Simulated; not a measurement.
The numbers below are computed, except where a source is named.
Species: the protactinium ion Pa62+. Configuration: [Ar] 3d10 4s1. Level of theory: non-relativistic Kohn-Sham, PBE, spin-polarised, spherical densities, point nucleus; open shells are filled with parallel spins first (spin-orbit coupling, left out, can overturn this in heavy ions); relativity is left out, which matters for an element this heavy (a radial shooting solver on a logarithmic mesh with Libxc functionals).

Unscreened Slater integrals over Kohn-Sham orbitals (eV). They are taken over the spin-up orbitals. Empty in this configuration: 4p.

integral    value
F0(4s,4s)  75.908
F0(4s,3d)  95.971
G2(4s,3d)  8.6823
F0(4s,3p)  93.579
G1(4s,3p)  9.8245
F0(4s,3s)  92.495
G0(4s,3s)  7.3832
F0(4s,4p)  76.603
G1(4s,4p)  50.990
F0(3d,3d)  178.01
F2(3d,3d)  92.135
F4(3d,3d)  59.624
F0(3d,3p)  162.15
F2(3d,3p)  77.400
G1(3d,3p)  79.981
G3(3d,3p)  54.160
F0(3d,3s)  156.46
G2(3d,3s)  56.330
F0(3d,4p)  98.025
F2(3d,4p)  28.746
G1(3d,4p)  9.2702
G3(3d,4p)  9.4309
F0(3p,3p)  152.87
F2(3p,3p)  77.132
F0(3p,3s)  148.18
G1(3p,3s)  94.484
F0(3p,4p)  95.460
F2(3p,4p)  31.456
G0(3p,4p)  8.3999
G2(3p,4p)  10.204
F0(3s,3s)  144.40
F0(3s,4p)  94.153
G1(3s,4p)  8.3349
F0(4p,4p)  77.394
F2(4p,4p)  40.139

Run time: the run behind this took 0.13 s on one thread (processor not recorded).
